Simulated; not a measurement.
Reactions of FH2InS, SMILES `[F][InH][SH]`.

Isolated molecules relaxed with PBE0-D4/def2-TZVP; ΔE leaves out vibrations. CBS: MP2 limit from def2 TZ/QZ plus the TZ coupled-cluster correction, frozen cores. This one scheme is used for every species. Elements past krypton have def2 core potentials. For Ge, I, In, Se outer-core shells are correlated without core-valence functions, which leaves a few kJ/mol of doubt a bond. Scalar relativity is left out up to krypton. Each species was taken in one conformer, which may not be the lowest.

```
                                                                       reaction  HF/CBS(def2) (kJ/mol)
                               `[F][InH][SH]` + `N#CO` → `N#C[O][InH][F]` + H₂S                     20
`[F][InH][SH]` + `C[Si]1(N)[AlH][S]1` → `[CH3][InH][SH]` + `N[Si]1(F)[AlH][S]1`                    -58
                        `[F][InH][SH]` + `CBN(C)C` → `C[N](C)[InH][SH]` + `CBF`                     55
`[F][InH][SH]` + `[SiH3]O[SiH2]O[SiH3]` → `[F][In]([SH])[O][SiH3]` + disiloxane                    107
         `[F][InH][SH]` + `Cl[SiH2][S][GeH3]` → `[F][InH][GeH3]` + `SS[SiH2]Cl`                    141
                          `[F][InH][SH]` + `CC(C)N` → `CC(C)[NH][InH][F]` + H₂S                     95
                 `[F][InH][SH]` + `FC[SiH2]CI` → `[F][InH][CH2]I` + `FC[SiH2]S`                     56
                `[F][InH][SH]` + `C=CCN[SiH3]` → `C=[CH][InH][F]` + `[SiH3]NCS`                    136
                 `[F][InH][SH]` + `NC(O)=[Se]` → `[OH][InH][SH]` + `NC(F)=[Se]`                     98
```

Give the CCSD(T)/CBS values in the same order. (An estimate is asked.)

The calculation gave: 28, -52, 54, 95, 127, 70, 45, 121, 82 kJ/mol.

Largest T1 diagnostic: 0.017, for `N#C[O][InH][F]`.

Wall times of runs on species here (3 to 15 atoms): PBE0-D4/def2-TZVP relaxation (27 runs), 0.6 s to 2 min each on 2 to 4 threads, plus one NVIDIA H100 GPU for 4 of the runs; PBE0-D4/def2-TZVP vibrational analysis (21 runs), 2.9 s to 4.8 min each on 2 to 4 threads, plus one NVIDIA H100 GPU for one of the runs. They ran on various AMD EPYC, Arm Neoverse and Intel Xeon processors (where recorded). Some hosts and some GPUs were shared, so the times are rough. The program was a development build.
